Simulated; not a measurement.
A structure relaxed at PBE-D4/def2-SVP, charge 0, singlet:

Cartesian coordinates in Å:
```
Si -2.850 -2.101 1.350
C -2.013 -1.863 -0.344
Si -2.603 1.721 -0.875
C -1.808 1.871 -2.598
Si -2.150 0.845 2.065
C -1.977 -0.967 2.607
C -1.316 1.071 0.368
Si -0.607 -0.600 -0.235
Si 0.033 1.427 -2.528
C 0.231 -0.366 -1.939
Si -0.144 -1.445 2.737
C 0.684 -1.213 1.038
Si 1.420 -2.874 0.472
Si 2.054 -0.883 -1.851
C 2.176 -2.680 -1.264
Si 0.105 2.343 0.467
C 0.923 2.524 -1.257
C 1.391 1.719 1.710
Si 2.103 0.061 1.136
Si 2.764 2.067 -1.204
C 2.894 0.273 -0.598
H -4.311 -1.740 1.275
H -2.737 -3.535 1.800
H -2.759 -1.518 -1.091
H -1.609 -2.832 -0.707
H -3.789 0.789 -0.919
H -3.100 3.065 -0.405
H -2.318 1.195 -3.317
H -1.928 2.905 -2.985
H -3.611 1.214 1.975
H -1.528 1.756 3.097
H -2.453 -1.091 3.605
H 0.661 1.601 -3.890
H -0.287 -1.032 -2.666
H -0.021 -2.884 3.177
H 0.538 -0.602 3.789
H 0.348 -3.936 0.467
H 2.476 -3.301 1.461
H 2.704 -0.733 -3.206
H 1.646 -3.335 -1.989
H 3.239 -3.000 -1.256
H -0.459 3.677 0.891
H 0.831 3.584 -1.585
H 0.927 1.606 2.712
H 2.208 2.464 1.811
H 3.150 -0.444 2.099
H 3.375 2.199 -2.578
H 3.524 2.999 -0.292
H 3.970 -0.002 -0.534
```

Problem. Give its formula and point group.

Solution. C₁₀H₂₈Si₁₁, a nanocrystal cut from wurtzite SiC (hydrogen-capped). Point group Cs (tolerance 0.1 Å).

Problem. Summarise the bond lengths by kind (pairs closer than 1.2 times the sum of covalent radii, bridged metal pairs left out).

Solution. 28 × C–Si 1.89 to 1.92 Å; 16 × H–Si 1.51 Å; 12 × C–H 1.11 Å.

Single mean-field runs in def2-SVP are fitted with def2-universal-jkfit.

The PBE-D4/def2-SVP relaxation behind this (49 atoms in its input) took 22 s of wall time on one NVIDIA H100 GPU, with 2 threads of AMD EPYC 7R13. The command was `dft run in.yaml --threads 2 --pin off --events-out ev --progress --plain --max-ram 32768MiB --backend cuda --devices 0, --max-vram 18GiB`. The host and GPU were shared, and the program was a development build.
